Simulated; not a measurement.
Input:

Input:
```yaml
crystal:
  periodic: [false, false, false]
  atoms:
    - {symbol: Li, position_ang: [-0.00000000, -0.00000000, -0.42399676]}
    - {symbol: H, position_ang: [0.00000000, 0.00000000, 1.27199027]}
basis:
  gaussian:
    orbitals: def2-TZVP
hamiltonian:
  xc: {name: PBE}
total_charge: -1
magnetization: {spin_polarized: true, initial_magnetization: 1}
relax: {f_tol: 0.003, max_steps: 100}
```

Q: Which total energy does the run end on?

A: -8.04921 Eh (PBE/def2-TZVP). The basis has 20 functions.
